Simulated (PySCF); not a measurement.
## Po (polonium, neutral) across methods

[Xe] 4f14 5d10 6s2 6p3 6d1, high-spin 5D determinant (an excited configuration). All numbers are calculated (PySCF 2.14, scalar relativity through the core potential, in aug-cc-pVQZ-PP with ECP60MDF (7s7p5d3f2g, 92 functions)). The B2PLYP total includes its PT2 part (frozen core); its orbital energies are those of the SCF part.

```csv
method,E (hartree),mean ε 6s β (eV),mean ε 6p α (eV),mean ε 6d α (eV),Σ⟨r²⟩ (bohr²),⟨S²⟩
PBE0,-237.5662,-19.439,-9.892,-0.695,88.01,6.002
UHF,-236.51376,-21.074,-12.822,-1.562,88.52,6.005
TPSS,-237.4850,-18.321,-8.772,-0.278,88.44,6.001
PW91,-237.6727,-18.527,-8.735,-0.344,88.21,6.001
B2PLYP,-237.2307,-20.255,-10.822,-0.875,88.55,6.002
BLYP,-237.5244,-18.560,-8.388,-0.134,89.10,6.001
LDA,-237.2489,-18.953,-8.789,-0.280,88.08,6.001
PBE,-237.5847,-18.462,-8.694,-0.328,88.42,6.001
r2SCAN,-237.6696,-18.459,-9.162,-0.268,87.98,6.003
```

Energies and moments cover only the electrons outside the core potential. Spin-orbit coupling is strong in this species (close to jj coupling), so the high-spin LS determinant is a model state, not a physical level. The outer electron is Rydberg-like, and this basis confines it to a smaller radius and binds it less than a complete one would.
